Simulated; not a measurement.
Si(F)2(Cl)(vinyl) (C₂H₃ClF₂Si), SMILES C=C[Si](F)(F)Cl.

Coordinates come from a B3LYP-D3(BJ)/def2-SVP optimisation. One conformer was computed; it need not be the lowest.

Two levels are set side by side: PBE/def2-SVPD and PBE0/def2-SVPD. Energy differences of separate SCF runs at the same geometry; the states with an electron removed or added have multiplicity 2 and 2. Differences are taken from unrounded values.

```csv
quantity,PBE0,PBE,PBE minus PBE0
vertical ionisation energy (eV),11.02,10.76,-0.26
vertical singlet–triplet gap (eV),4.09,4.27,0.18
```
